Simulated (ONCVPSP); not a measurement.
# PBE ONCV dataset for Ra (Z = 88), scalar-relativistic all-electron reference.

Ra (Z = 88), optimised norm-conserving Vanderbilt (ONCV), made with ONCVPSP 4.0.1 (PBE, scalar-relativistic). Core [Xe] 4f14 5d10, reference 6s2 6p6 7s2. Waves: 6s+7s: rc 2.30 bohr, ncon 3, nbas 6, qcut 5.3 1/bohr, 2 projectors; 6p: rc 2.75 bohr, ncon 3, nbas 6, qcut 4 1/bohr, 2 projectors, debl 2 Ha; d scattering state at 0.22 Ha: rc 2.30 bohr, ncon 4, nbas 9, qcut 4.7 1/bohr, local. Local part: the d channel. Core correction: Teter function, fcfact 6.8, rcfact 1.35.

In the d channel the program set the typed energies aside and used 0.050 Ha.

Poles of the logarithmic derivatives, all-electron (AE) and pseudo (PS). s: poles at -0.8, 4.5 (AE) and -0.8, 4.9 (PS) Ha. p: poles at -0.3, 3.3 (AE) and -0.3, 3.2 (PS) Ha. d: poles at -2.5, 2.0 (AE) and 1.8 (PS) Ha. Test radii: s 2.34, p 2.80, d 2.34 bohr.

- Cutoffs needed: 9.7 Ha and 11 Ha (the cutoffs (Ha) at which the residual kinetic energy of the hardest occupied pseudo-wave falls to 1 and 0.1 mHa per electron)
- Ghost test: ghosts flagged at negative energy: s at -257.2 eV; no localised positive-energy state flagged; a true bound ghost makes a file unfit for plane-wave use
- Largest excitation error: -10 meV (all-electron minus pseudo) for 6s2 6p6 6d1 7s0, out of 4 test configurations
- rms error of d²Exc/dni dnj: 4.58 mHa without and 1.44 mHa with the model core

Timing: the ONCVPSP run behind this needed 5.4 s of wall time on one thread (processor not recorded).
